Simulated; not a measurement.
Am2+, 93 electrons, occupied as [Rn] 5f7 (the NIST ground configuration).

Method: Dirac Kohn-Sham, PBE, spin-unpolarised, spherical densities, finite nucleus; open shells fill j = l - 1/2 first; Fermi nuclear charge, rms radius 5.9048 fm; computed with a radial shooting solver on a logarithmic mesh with Libxc functionals.

Energy parts (eV):
| part | energy |
|---|---|
| total | -829824.82 |
| kinetic | 1032913.43 |
| electron-nucleus | -2156010.18 |
| Hartree | 307092.65 |
| exchange-correlation | -13820.72 |

Orbitals (lengths in bohr, moments of r in powers of bohr; r(max) is where P^2 peaks; r(90%) holds 90 % of the orbital's charge):
| orbital | occ. | eigenvalue (eV) | r(90%) | r(max) | <r^2> |
|---|---|---|---|---|---|
| 1s1/2 | 2 | -125090.0 | 0.0242 | 0.007664 | 0.0002391 |
| 2s1/2 | 2 | -23661.11 | 0.0853 | 0.04622 | 0.003502 |
| 2p1/2 | 2 | -22870.53 | 0.0737 | 0.03266 | 0.002392 |
| 2p3/2 | 4 | -18376.41 | 0.0878 | 0.04199 | 0.003553 |
| 3s1/2 | 2 | -6042.915 | 0.207 | 0.1307 | 0.02267 |
| 3p1/2 | 2 | -5676.100 | 0.199 | 0.1206 | 0.02027 |
| 3p3/2 | 4 | -4631.909 | 0.226 | 0.1391 | 0.02635 |
| 3d3/2 | 4 | -4046.610 | 0.201 | 0.1067 | 0.01969 |
| 3d5/2 | 6 | -3838.576 | 0.209 | 0.1115 | 0.02130 |
| 4s1/2 | 2 | -1576.705 | 0.435 | 0.2903 | 0.1044 |
| 4p1/2 | 2 | -1408.419 | 0.437 | 0.2858 | 0.1036 |
| 4p3/2 | 4 | -1131.790 | 0.489 | 0.3212 | 0.1303 |
| 4d3/2 | 4 | -862.9616 | 0.495 | 0.3084 | 0.1286 |
| 4d5/2 | 6 | -812.6110 | 0.510 | 0.3184 | 0.1370 |
| 4f5/2 | 6 | -458.7808 | 0.512 | 0.2688 | 0.1282 |
| 4f7/2 | 8 | -445.2990 | 0.519 | 0.2732 | 0.1322 |
| 5s1/2 | 2 | -363.4182 | 0.885 | 0.5981 | 0.4400 |
| 5p1/2 | 2 | -296.2726 | 0.924 | 0.6131 | 0.4742 |
| 5p3/2 | 4 | -228.3495 | 1.04 | 0.6855 | 0.5974 |
| 5d3/2 | 4 | -129.6165 | 1.18 | 0.7348 | 0.7452 |
| 5d5/2 | 6 | -119.5142 | 1.22 | 0.7581 | 0.7980 |
| 5f5/2 | 6 | -16.2422 | 2.15 | 0.9507 | 2.150 |
| 5f7/2 | 1 | -15.0839 | 2.24 | 0.9709 | 2.323 |
| 6s1/2 | 2 | -63.7639 | 1.98 | 1.270 | 2.165 |
| 6p1/2 | 2 | -44.3503 | 2.24 | 1.384 | 2.724 |
| 6p3/2 | 4 | -33.7539 | 2.62 | 1.591 | 3.678 |
| 6d3/2 | 0 | -13.5070 | 4.08 | 2.189 | 8.387 |
| 6d5/2 | 0 | -12.8266 | 4.26 | 2.295 | 9.159 |
| 7s1/2 | 0 | -14.7268 | 4.91 | 3.124 | 13.27 |

The highest occupied level is 5f7/2 at -15.084 eV. The density falls to 0.001 e/bohr^3 at r = 3.72 bohr. For comparison, the ionisation energy in NIST's Atomic Spectra Database is 21.7 eV (semi-empirical). In exact Kohn-Sham theory the highest level is minus the ionisation energy, but local and semilocal functionals leave it too shallow, through self-interaction and a potential that decays too fast; potentials with the right tail come closer.

Beside tabulated values, note that spin-unpolarised runs miss the spin-polarisation part of the exchange energy of open shells.

Time and hardware: the run behind this needed 0.18 s (wall time) on one thread (processor not recorded).
